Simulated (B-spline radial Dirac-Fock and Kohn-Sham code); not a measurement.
**Scattering functions of Ds⁴⁰⁺**

System: the Ds⁴⁰⁺ ion, configuration [Xe] 4f14 5d2 (predicted ground configuration).

The computed values come from an atomic code on a B-spline grid: configuration-average Dirac-Fock orbitals. f₀ is the Fourier transform of the spherical electron density, S the Waller-Hartree incoherent function, and s = sin θ/λ.

```tsv
s (Å⁻¹)	f₀	S
0	70.000	0.000
0.06	69.856	0.121
0.07	69.804	0.164
0.09	69.677	0.271
0.11	69.518	0.403
0.14	69.222	0.647
0.17	68.859	0.945
0.21	68.272	1.419
0.26	67.384	2.122
0.32	66.109	3.105
0.4	64.098	4.594
0.49	61.493	6.425
0.61	57.636	8.980
0.75	52.882	11.971
0.93	46.860	15.699
1.15	40.225	19.975
1.42	33.543	24.604
1.76	27.154	29.378
2.17	21.599	34.154
2.69	16.987	39.463
3.32	13.850	45.048
4.11	11.462	50.457
5.08	9.000	54.879
```

f₀ starts at the number of electrons, 70, and has fallen to half at s ≈ 1.36 Å⁻¹. The sum of ⟨r²⟩ over the electrons is 5.442 bohr².
